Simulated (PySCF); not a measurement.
Magnetic shielding above rings: a mixed set.

Definitions: NICS(0) = −σiso at the ring centroid; NICS(1) = −σiso and NICS(1)zz = −σzz at ±1 Å along the ring normal z. Level: GIAO PBE0/pcSseg-1 (PySCF, non-relativistic, gas phase) on the GFN2-xTB geometries, one conformer each. Atom numbers follow the mapped SMILES.

Question: Order these rings by mean NICS(1)zz, lowest (most negative) first (ppm).
A. ring Si2–C4–Si5–C6 in `[CH3:1][Si:2]1([F:3])[CH2:4][SiH2:5][CH2:6]1`
B. ring C2–C3–C4–C5–C6–C10 in `[CH3:1][c:2]1[cH:3][cH:4][cH:5][c:6]2[n:7][n:8][nH:9][c:10]12`
C. ring C4–C5–C6 in `[CH3:1]/[CH:2]=[CH:3]\[C:4]1=[CH:5][CH2:6]1`
D. ring C8–C9–C10 in `[CH2:1]=[CH:2][CH2:3][N:4]([C:5]([CH3:6])=[S:7])[CH:8]1[CH2:9][CH2:10]1`
E. ring N5–C6–C7–C8–C9–C10 in `[CH3:1][c:2]1[n:3][n:4][n:5]2[cH:6][cH:7][cH:8][cH:9][c:10]12`
F. ring C4–C5–C6–C7 in `[CH3:1][S:2][SiH2:3][C:4]1=[CH:5][CH2:6][C@@H:7]1[F:8]`
G. ring Si6–O7–C8–C9–S10 in `[CH3:1][C:2](=[S:3])/[CH:4]=[CH:5]\[Si@H:6]1[O:7][CH2:8][CH2:9][S:10]1`

Answer: B (-29.5), E (-21.5), D (-20.1), C (-15.0), G (-3.2), F (1.9), A (4.2).

| SMILES | ring | NICS(0) | NICS(1) | NICS(1)zz | HOMA | rms pucker (Å) | ring atoms with four or more neighbours |
| --- | --- | --- | --- | --- | --- | --- | --- |
| Cc1cccc2nn[nH]c12 | 6-membered carbocycle; formal bonds all aromatic | -10.2 | -12.0 | -29.5 | 0.94 | 0.00 | 0 |
| Cc1nnn2ccccc12 | 6-membered ring with N; formal bonds all aromatic | -7.1 | -9.0 | -21.5 | 0.85 | 0.00 | 0 |
| C=CCN(C(C)=S)C1CC1 | 3-membered carbocycle; formal bonds all single | -41.8 | -8.3 | -20.1 | – | 0.00 | 3 |
| C/C=C\C1=CC1 | 3-membered carbocycle; formal bonds 1 double, 2 single | -29.1 | -7.0 | -15.0 | – | 0.00 | 1 |
| CC(=S)/C=C\[Si@H]1OCCS1 | 5-membered ring with O, S and Si; formal bonds all single | -7.4 | -3.6 | -3.2 | – | 0.19 | 3 |
| CS[SiH2]C1=CC[C@@H]1F | 4-membered carbocycle; formal bonds 1 double, 3 single | 3.6 | -2.4 | 1.9 | – | 0.01 | 2 |
| C[Si]1(F)C[SiH2]C1 | 4-membered ring with 2 Si; formal bonds all single | 0.5 | -1.3 | 4.2 | – | 0.02 | 4 |

NICS(0) gives another order. The isotropic NICS(1) gives the same order. HOMA uses Krygowski's 1993 parameters; it is left out where a ring has a four-coordinate atom, a triple bond, no multiple bond or a kind of bond without parameters. NICS(1) and NICS(1)zz are means over the two faces.

Cost: 7 timed runs behind this (PBE0/pcSseg-1 NMR shielding; inputs of 14 to 23 atoms) took 10 s to 2.1 min of wall time each (median 56 s), on one thread of various Arm Neoverse and Intel Xeon processors (where recorded). Some hosts were shared, so the times are rough.
